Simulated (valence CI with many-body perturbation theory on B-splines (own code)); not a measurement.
**Rg⁹⁵⁺: fill in the table**

Calculated by relativistic CI+MBPT: six valence electrons over a frozen Dirac-Fock core [Ne], radial functions for each j: 9 s, 9 p, 8 d, 6 f, 3 g, 1 h, with the one-electron correlation potential Σ1, the two-electron term Σ2, the three-electron term Σ3, Breit, model QED; selected CI, second order for the rest, scaled by the run's own slope (own B-spline code, finite nucleus).

The last digits are not significant, and no measured levels were compared; by estimate large intervals hold to a few tenths of a per cent, small ones and those within an open d or f shell to about a per cent. Among the levels kept, up to 1700 cm⁻¹ of a level comes from second order outside the variational space, and about a tenth of that is noise between levels of different J, which matters for small intervals. The start configuration was taken from a lighter ion of the sequence.

```tsv
Level	E (Ry)
(3s^2 3p1/2^2 3p3/2^2) J=2	0.00
(3s^2 3p1/2^2 3p3/2^2) J=0	2.50
(3s^2 3p1/2^2 3p3/2 3d3/2) J=2	29.50
(3s^2 3p1/2^2 3p3/2 3d3/2) J=3	30.56
(3s^2 3p1/2^2 3p3/2 3d3/2) J=1	?
(3s^2 3p1/2^2 3p3/2 3d3/2) J=0	30.73
(3s^2 3p1/2^2 3d3/2^2) J=2	?
(3s^2 3p1/2^2 3d3/2^2) J=0	63.62
(3s^2 3p1/2^2 3p3/2 3d5/2) J=4	?
(3s^2 3p1/2^2 3p3/2 3d5/2) J=2	?
(3s^2 3p1/2^2 3p3/2 3d5/2) J=3	71.11
(3s^2 3p1/2^2 3p3/2 3d5/2) J=1	72.64
(3s^2 3p1/2^2 3d3/2 3d5/2) J=3	99.43
(3s^2 3p1/2^2 3d3/2 3d5/2) J=2	100.76
(3s^2 3p1/2^2 3d3/2 3d5/2) J=4	101.12
(3s^2 3p1/2^2 3d3/2 3d5/2) J=1	?
(3s^2 3p1/2^2 3d5/2^2) J=4	?
(3s^2 3p1/2^2 3d5/2^2) J=2	140.85
(3s^2 3p1/2^2 3d5/2^2) J=0	144.03
(3s^2 3p1/2 3p3/2^3) J=1	206.32
```

Levels are named by their leading jj configuration (3d3/2^4 stands for four electrons in 3d with j = 3/2), which in mixed levels can hold well under half, so a name can repeat and another be missing.

The levels stand in rising order. What does the calculation give for the missing energies?

(3s^2 3p1/2^2 3p3/2 3d3/2) J=1 30.66; (3s^2 3p1/2^2 3d3/2^2) J=2 60.30; (3s^2 3p1/2^2 3p3/2 3d5/2) J=4 67.84; (3s^2 3p1/2^2 3p3/2 3d5/2) J=2 69.06; (3s^2 3p1/2^2 3d3/2 3d5/2) J=1 101.59; (3s^2 3p1/2^2 3d5/2^2) J=4 139.54.

Time and hardware: the run behind this took 6.8 min of wall time on one thread of Intel Xeon at 2.3 GHz. The host was shared, so the time is rough.
